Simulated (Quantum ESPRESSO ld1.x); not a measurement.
The numbers below are computed, except where a source is named.
Co5+, configuration [Ar] 3d4 (the NIST ground configuration). Code: ld1.x of Quantum ESPRESSO 7.5. Model: scalar-relativistic Kohn-Sham, LDA (Slater exchange, Perdew-Zunger correlation), spin-polarised, spherical densities, point nucleus; open shells are filled with parallel spins first.

X-ray form factor f0, the Fourier transform of the density (f0(0) = 22):

sin(theta)/lambda (1/angstrom),f0 (electrons)
0.05,21.829
0.1,21.328
0.15,20.539
0.2,19.519
0.25,18.340
0.3,17.071
0.4,14.516
0.5,12.233
0.6,10.395
0.8,8.013
1,6.752
1.25,5.775
1.5,4.943
2,3.436

Run time: the run behind this took 0.7 s on one thread (processor not recorded).
